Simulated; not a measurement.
Reaction (formal exchange of groups at a B–C bond): `BBCBI` + `C=CC(F)F` → `BBC(F)C=C` + `FCBI`

Program: an electronic-structure code. Geometries: PBE0-D4/def2-TZVP. ΔE: electronic, gas phase. CCSD(T)/CBS is the MP2 limit (def2-TZVPP, def2-QZVPP) plus CCSD(T) − MP2 in def2-TZVPP, frozen cores. Functionals use def2-TZVPP. B3LYP here is the variant with VWN-RPA as its local correlation; programs differ in this. Elements past krypton have def2 core potentials. For I outer-core shells are correlated without core-valence functions, which leaves a few kJ/mol of doubt a bond. Each species was taken in one conformer, which may not be the lowest.

```json
{"level": "PBE-D4", "ΔE (kcal/mol)": "16.9", "difference from CCSD(T)/CBS": "-2.2"}
{"level": "r2SCAN-D4", "ΔE (kcal/mol)": "18.5", "difference from CCSD(T)/CBS": "-0.6"}
{"level": "PBE0-D4", "ΔE (kcal/mol)": "18.1", "difference from CCSD(T)/CBS": "-1.0"}
{"level": "B3LYP-D4", "ΔE (kcal/mol)": "17.1", "difference from CCSD(T)/CBS": "-2.0"}
{"level": "ωB97X-V", "ΔE (kcal/mol)": "18.3", "difference from CCSD(T)/CBS": "-0.8"}
{"level": "ωB97M-V", "ΔE (kcal/mol)": "18.3", "difference from CCSD(T)/CBS": "-0.8"}
{"level": "B2PLYP", "ΔE (kcal/mol)": "18.4", "difference from CCSD(T)/CBS": "-0.7"}
{"level": "PBE", "ΔE (kcal/mol)": "17.2", "difference from CCSD(T)/CBS": "-1.9"}
{"level": "r2SCAN", "ΔE (kcal/mol)": "18.5", "difference from CCSD(T)/CBS": "-0.6"}
{"level": "PBE0", "ΔE (kcal/mol)": "18.3", "difference from CCSD(T)/CBS": "-0.8"}
{"level": "B3LYP", "ΔE (kcal/mol)": "17.5", "difference from CCSD(T)/CBS": "-1.6"}
{"level": "HF/def2-TZVPP", "ΔE (kcal/mol)": "20.7", "difference from CCSD(T)/CBS": "1.6"}
{"level": "MP2/def2-TZVPP", "ΔE (kcal/mol)": "19.7", "difference from CCSD(T)/CBS": "0.6"}
{"level": "SCS-MP2/def2-TZVPP", "ΔE (kcal/mol)": "19.3", "difference from CCSD(T)/CBS": "0.2"}
{"level": "CCSD/def2-TZVPP", "ΔE (kcal/mol)": "19.5", "difference from CCSD(T)/CBS": "0.4"}
{"level": "CCSD(T)/def2-TZVPP", "ΔE (kcal/mol)": "19.3", "difference from CCSD(T)/CBS": "0.2"}
{"level": "HF/def2-QZVPP", "ΔE (kcal/mol)": "20.8", "difference from CCSD(T)/CBS": "1.7"}
{"level": "MP2/def2-QZVPP", "ΔE (kcal/mol)": "19.6", "difference from CCSD(T)/CBS": "0.5"}
{"level": "SCS-MP2/def2-QZVPP", "ΔE (kcal/mol)": "19.2", "difference from CCSD(T)/CBS": "0.1"}
{"level": "HF/CBS(def2)", "ΔE (kcal/mol)": "20.8", "difference from CCSD(T)/CBS": "1.7"}
{"level": "MP2/CBS(def2)", "ΔE (kcal/mol)": "19.5", "difference from CCSD(T)/CBS": "0.4"}
{"level": "CCSD/CBS(def2)", "ΔE (kcal/mol)": "19.2", "difference from CCSD(T)/CBS": "0.1"}
{"level": "CCSD(T)/CBS", "ΔE (kcal/mol)": "19.1", "difference from CCSD(T)/CBS": "0"}
```

Largest T1 diagnostic among the species: 0.012.

In def2-TZVPP, CCSD(T) changes the Hartree–Fock value by −1.4 kcal/mol (the triples alone add −0.2 kcal/mol) and MP2 changes it by −1.0 kcal/mol. From PBE to PBE0 (25 % exact exchange), in def2-TZVPP and without D4, ΔE moves by +1.1 kcal/mol.

CCSD(T)/CBS has its own doubt, a few kJ/mol and more with outer-core shells, so smaller differences from it don't rank the levels.

Wall times of runs on species here (7 to 13 atoms): PBE-D4/def2-TZVPP single point (4 runs), 1.4 to 2.6 s each; B3LYP-D4/def2-TZVPP single point (4 runs), 2.4 to 5 s each; wB97X-V/def2-TZVPP single point (4 runs), 3.1 to 8.5 s each; wB97M-V/def2-TZVPP single point (4 runs), 4.7 to 12 s each; PBE0-D4/def2-TZVP relaxation (4 runs), 20 to 52 s each; PBE0-D4/def2-TZVP vibrational analysis (3 runs), 85 s to 2.8 min each. They ran on 2 to 4 threads of AMD EPYC 9R45 or Arm Neoverse V2 (where recorded). Some hosts were shared, and the program was a development build.
